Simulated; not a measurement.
**Ligand exchange: AuCl + C4H10S → AuSH + C4H9Cl**

Species: AuCl, singlet; C4H10S `CCCCS`, singlet; AuSH `[SH][Au]`, singlet; C4H9Cl (1-chlorobutane) `CCCCCl`, singlet. The partners trade Cl for SH: Au–Cl and C–SH bonds give way to Au–SH and C–Cl.

Shapes, held fixed at every level: PBE0-D4/def2-TZVP. Flexible molecules stand in one conformer, not always the lowest. Programs: an electronic-structure code. The zero-point and thermal change to 298 K, harmonic and unscaled (PBE0-D4/def2-TZVP), is -1.6 kJ/mol.

```
                level                    kind  ΔH(298 K) (kJ/mol)  less CCSD(T)/def2-TZVPP
     SPW92/def2-TZVPP                     LDA               -31.8                    -14.1
    PBE-D4/def2-TZVPP                     GGA               -24.2                     -6.5
 r2SCAN-D4/def2-TZVPP                meta-GGA               -21.9                     -4.2
r2SCAN0-D4/def2-TZVPP           global hybrid               -16.3                     +1.4
   wB97M-V/def2-TZVPP  range-separated hybrid                -7.3                    +10.4
    B2PLYP/def2-TZVPP           double hybrid               -18.8                     -1.1
         MP2/def2-SVP     perturbation theory               -24.5                     -6.8
   CCSD(T)/def2-TZVPP   coupled cluster or CI               -17.7                      0.0
```

The highest level, CCSD(T)/def2-TZVPP, gives ΔH(298 K) = -17.7 kJ/mol; the levels span -31.8 to -7.3. The column of differences is taken from that level and isn't an error. No measured value is set beside it here. T1 is large for AuCl (0.025), AuSH (0.025), so single-reference values are less sure there. For atoms past krypton def2 sets carry core potentials with scalar relativity. Outer-core shells of Au are correlated in most correlated rows, in sets that cover them unevenly.

Timing: 36 timed runs behind this (inputs of 2 to 15 atoms) took 0.51 s to 18 min of wall time each (median 3.1 s), on 2 to 4 threads of various AMD EPYC, Arm Neoverse and Intel Xeon processors (where recorded). Among them: PBE-D4/def2-TZVPP single point (4 runs), 0.86 to 3.8 s each; r2SCAN-D4/def2-TZVPP single point (4 runs), 1.8 to 7.5 s each; wB97M-V/def2-TZVPP single point (4 runs), 3.1 to 18 s each; CCSD(T)/def2-TZVPP single point (4 runs), 3 s to 18 min each. This isn't a like-for-like benchmark. Some hosts were shared with other jobs. The program was a development build.
